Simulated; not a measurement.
Question: Species: Md. Configuration: [Rn] 5f13 7s2. Calculated with a radial shooting solver on a logarithmic mesh with Libxc functionals: Dirac Kohn-Sham, Slater X-alpha with alpha = 0.815, spin-unpolarised, spherical densities, point nucleus; open shells fill j = l - 1/2 first. Some entries of the table are withheld. Estimate them.

orbital,occ.,eigenvalue (eV),<r> (bohr),<r^2> (bohr^2)
1s1/2,2,-146418.8,0.01177,0.0001976
2s1/2,2,-28405.44,0.04849,0.002863
2p1/2,2,-27471.75,0.03870,0.001927
2p3/2,4,-21280.26,0.05025,0.003082
3s1/2,2,-7384.666,0.1270,0.01863
3p1/2,2,-6960.448,0.1186,0.01656
3p3/2,4,-5497.134,0.1392,0.02257
3d3/2,4,-4853.546,0.1193,0.01671
3d5/2,6,-4574.666,0.1252,0.01828
4s1/2,2,-1981.512,0.2736,0.08469
4p1/2,2,-1785.138,0.2704,(1)
4p3/2,4,-1385.000,0.3096,(2)
4d3/2,4,-1081.789,0.3027,0.1056
4d5/2,6,-1011.143,0.3138,0.1132
4f5/2,6,-610.7115,0.2957,(3)
4f7/2,8,-590.8790,0.3009,(4)
5s1/2,2,(5),0.5538,0.3433
5p1/2,2,-375.8255,0.5698,0.3650
5p3/2,4,-270.6133,0.6521,0.4777
5d3/2,4,-152.9252,(6),0.5734
5d5/2,6,-137.4190,(7),0.6196
6s1/2,2,-63.1032,1.223,(8)
6p1/2,2,-38.7606,1.363,(9)
6p3/2,4,-22.7872,1.660,(10)
5f5/2,6,-8.1114,1.047,1.356
5f7/2,7,-5.8798,1.090,1.491
7s1/2,2,-4.1850,3.699,15.61

Answer: 
(1) 4p1/2 <r^2> (bohr^2): 0.08347
(2) 4p3/2 <r^2> (bohr^2): 0.1089
(3) 4f5/2 <r^2> (bohr^2): 0.1015
(4) 4f7/2 <r^2> (bohr^2): 0.1050
(5) 5s1/2 eigenvalue (eV): -457.4195
(6) 5d3/2 <r> (bohr): 0.7103
(7) 5d5/2 <r> (bohr): 0.7384
(8) 6s1/2 <r^2> (bohr^2): 1.673
(9) 6p1/2 <r^2> (bohr^2): 2.098
(10) 6p3/2 <r^2> (bohr^2): 3.124

Cost: the run behind this took 0.24 s on one thread (processor not recorded).
